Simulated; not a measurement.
The numbers below are computed, except where a source is named.
Species: Eu I. Configuration: [Xe] 4f7 6s2. Code: a radial shooting solver on a logarithmic mesh with Libxc functionals. Model: scalar-relativistic Kohn-Sham, PBEsol, spin-polarised, spherical densities, finite nucleus; open shells are filled with parallel spins first (spin-orbit coupling, left out, can overturn this in heavy ions); Fermi nuclear charge, rms radius 5.1115 fm.

Local quantities along the radius. ELF = 1/(1 + alpha^2) is the electron localisation function; alpha = (tau - tau_W)/tau_unif compares the Pauli kinetic energy density with that of the uniform gas (summed over spins); -r V(r) is the screened charge that the Kohn-Sham potential of spin up presents (atomic units); s = |grad rho|/(2 (3 pi^2)^(1/3) rho^(4/3)) is the reduced gradient. tau is taken from the large components.

r (bohr)    ELF    alpha  -r V(r)       s
0.002362  0.999  0.02854    62.18  0.5990
0.00275   0.999  0.03052    62.04  0.5787
0.003227  0.999  0.03326    61.87  0.5629
0.003757  0.999  0.03669    61.67  0.5530
0.004409  0.998  0.04149    61.44  0.5476
0.005132  0.998  0.04761    61.18  0.5473
0.006023  0.997  0.05645    60.87  0.5520
0.007011  0.995  0.06817    60.53  0.5616
0.008162  0.993  0.08481    60.13  0.5763
0.009579  0.988   0.1106    59.66  0.5975
0.01115   0.979   0.1477    59.14  0.6230
0.01309   0.958   0.2088    58.52  0.6545
0.01523   0.917   0.3010    57.85  0.6863
0.01788   0.828   0.4562    57.05  0.7146
0.02081   0.682   0.6824    56.19  0.7239
0.02423   0.507   0.9867    55.23  0.6968
0.02843   0.369    1.308    54.10  0.6103
0.0331    0.326    1.439    52.91  0.4828
0.03884   0.376    1.288    51.53  0.3540
0.04522   0.500    1.000    50.09  0.2881
0.05307   0.644   0.7427    48.42  0.2881
0.06178   0.729   0.6099    46.68  0.3338
0.07192   0.741   0.5918    44.80  0.4015
0.0844    0.662   0.7137    42.66  0.4711
0.09825   0.504   0.9929    40.49  0.4960
0.1153    0.358    1.340    38.07  0.4246
0.1342    0.355    1.347    35.67  0.2907
0.1575    0.502   0.9952    33.08  0.2161
0.1834    0.669   0.7035    30.56  0.2546
0.2135    0.745   0.5854    28.00  0.3614
0.2505    0.693   0.6654    25.31  0.5095
0.2916    0.465    1.072    22.76  0.6182
0.3422    0.236    1.801    20.11  0.5061
0.3984    0.288    1.572    17.71  0.2319
0.4676    0.568   0.8722    15.24  0.1737
0.5443    0.720   0.6231    12.98  0.2798
0.6337    0.715   0.6308    10.89  0.4222
0.7436    0.589   0.8351    8.947  0.5649
0.8657    0.413    1.193    7.358  0.6350
1.016     0.329    1.429    5.951  0.5816
1.183     0.406    1.209    4.850  0.5100
1.388     0.559   0.8881    3.886  0.5491
1.616     0.622   0.7792    3.130  0.6907
1.881     0.555   0.8956    2.507  0.9021
2.207     0.349    1.367    1.970   1.154
2.57      0.163    2.262    1.558   1.286
3.016     0.114    2.787    1.246   1.134
3.511     0.224    1.861    1.078  0.9362
4.12      0.610   0.8000   0.9445  0.9937
4.796     0.898   0.3379   0.8297   1.296
5.583     0.973   0.1667   0.6901   1.838
6.552     0.989   0.1058   0.5201   2.757
7.628     0.992  0.09208   0.4137   4.198
8.951     0.989   0.1050   0.3362   6.993
10.42     0.978   0.1510   0.2454   12.37
12.23     0.925   0.2838   0.1484   24.86
14.24     0.698   0.6578  0.07958   53.52

On this mesh the ELF has minima near r = 0.033, 0.13, 0.34, 1.0, 3.0 bohr, which separate the shells, and maxima near 0.072 (0.74), 0.21 (0.74), 0.54 (0.72), 1.6 (0.62), 7.6 (0.99).

Self-consistent cycle (total energy in hartree, residual of the potential): 1: -10839.39016, 2e+00; 2: -10839.66909, 2e+00; 3: -10839.83775, 1e-01; 4: -10839.84197, 3e-02; 5: -10839.84261, 1e-02; 6: -10839.84310, 2e-02; 7: -10839.84317, 5e-04; 8: -10839.84316, 3e-04; 9: -10839.84316, 6e-05; 10: -10839.84316, 1e-05; 11: -10839.84316, 2e-07; 12: -10839.84316, 2e-08; 13: -10839.84316, 5e-08; 14: -10839.84316, 2e-09.

Time and hardware: the run behind this needed 0.25 s of wall time on one thread of Arm Neoverse V2. The host was shared with other jobs, which can slow a run.
